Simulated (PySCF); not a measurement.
H$_{3}$AlF$_{3}$N (SMILES N.[F][Al]([F])[F]), singlet, geometry from GFN2-xTB (such geometries of metal compounds can be far from the true shape). Base run: PySCF with PBE/6-31G*, polarisability.

Here is a job for PySCF.
```python
from pyscf import gto, scf, dft
from pyscf.prop import polarizability

mol = gto.Mole()
mol.atom = '''
    Al   -0.026197    0.177830    0.228394
    F     1.549978    0.207382    0.708262
    F    -1.082665   -0.714761    1.124290
    F    -0.614344    1.505457   -0.550686
    N     0.156825   -1.064565   -1.367257
    H    -0.733242   -1.152558   -1.850670
    H     0.453384   -1.988454   -1.063724
    H     0.845918   -0.701531   -2.020715
'''
mol.basis = '6-31g*'
mol.charge = 0
mol.spin = 0
mol.verbose = 3
mol.build()

mf = dft.RKS(mol)
mf.xc = 'pbe'
mf.kernel()
alpha = mf.Polarizability().polarizability()[2, 2]
print('alpha_zz =', alpha)
```

Variants of this job, named by their change:

```
change                                         alpha_zz (bohr³)  basis functions  core-seconds (rough)
---------------------------------------------  ----------------  ---------------  --------------------
base                                                      25.87               80                    20
finite field (a.u.) = 0.001; conv_tol = 1e-11             25.87               80                    20
basis = cc-pVDZ                                      (withheld)       (withheld)                    20
basis = def2-SVPD                                         34.93              137                    30
finite field (a.u.) = 2e-4; conv_tol = 1e-11              25.87               80                    20
finite field (a.u.) = 0.005; conv_tol = 1e-11             25.88               80                    20
functional = hf                                           20.06               80                     3
basis = 6-31G                                             22.38               55                     9
functional = pbe0                                    (withheld)               80                    20
finite field (a.u.) = 0.05; conv_tol = 1e-11              27.16               80                    20
finite field (a.u.) = 2e-4; conv_tol = 1e-6                5.39               80                    10
basis = 6-31+G*                                           30.52              100                    20
```

Task: Fill in the missing entries.

Result: 
- basis = cc-pVDZ, alpha_zz (bohr³): 26.71
- basis = cc-pVDZ, basis functions: 89
- functional = pbe0, alpha_zz (bohr³): 23.60

Finite-field rows take the second difference of the energy in a field along z; a small field with loose convergence shows SCF noise divided by the square of the field, and a large one adds hyperpolarisability.
